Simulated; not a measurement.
The cluster Zr2C2. The state is a singlet with charge 0. Geometry PBE0-D4/def2-TZVP; atoms count from 1.

```xyz
4

Zr    0.704   -0.732   -0.987
Zr   -0.704    0.732    0.987
C     1.042    0.875    0.094
C    -1.042   -0.875   -0.094
```

In the def2 sets Zr takes a core potential; there is no spin–orbit coupling. Another isomer (singlet) lies 0.05 eV lower at PBE0-D4/def2-TZVP; other spin states weren't run for this one.

(1) Estimate the Mulliken populations from the PBE0/def2-TZVP orbitals of the program.

(2) And the Mayer bond orders between heavy atoms (over 0.3)?

Answers

(1) 
```csv
atom,charge (e),d electrons
Zr1,0.75,2.70
Zr2,0.75,2.70
C3,-0.75,–
C4,-0.75,–
```
Mulliken values depend strongly on the basis.

(2) Zr1–Zr2 1.02 (2.83 Å); Zr1–C3 1.73 (1.97 Å); Zr1–C4 1.73 (1.97 Å); Zr2–C3 1.73 (1.97 Å); Zr2–C4 1.73 (1.97 Å).
